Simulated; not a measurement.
Results of a calculation; reference values are marked as such.
All-electron atom: the bohrium ion Bh14+ in [Rn] 5f7. Code: a radial shooting solver on a logarithmic mesh with Libxc functionals. Model: Dirac Kohn-Sham, PBE, spin-unpolarised, spherical densities, point nucleus; open shells are shared between the two j in proportion to 2j + 1.

Spin-orbit splittings of the eigenvalues, e(l+1/2) - e(l-1/2), with zeta = 2 splitting/(2l+1) and mean radii in bohr:

| shell | occ. | splitting (eV) | zeta (eV) | <r> j=l-1/2 | <r> j=l+1/2 |
|---|---|---|---|---|---|
| 2p | 6 | 8419 | 5613 | 0.03451 | 0.04706 |
| 3p | 6 | 2016 | 1344 | 0.1074 | 0.1297 |
| 3d | 10 | 362.1 | 144.8 | 0.1109 | 0.1171 |
| 4p | 6 | 564.7 | 376.5 | 0.2443 | 0.2857 |
| 4d | 10 | 95.14 | 38.06 | 0.2777 | 0.2890 |
| 4f | 14 | 27.50 | 7.859 | 0.2688 | 0.2741 |
| 5p | 6 | 159.5 | 106.3 | 0.5031 | 0.5819 |
| 5d | 10 | 24.02 | 9.606 | 0.6158 | 0.6387 |
| 5f | 7 | 5.284 | 1.510 | 0.7241 | 0.7362 |
| 6p | 6 | 43.00 | 28.66 | 1.005 | 1.147 |

Timing: the run behind this needed 0.22 s of wall time on one thread (processor not recorded).
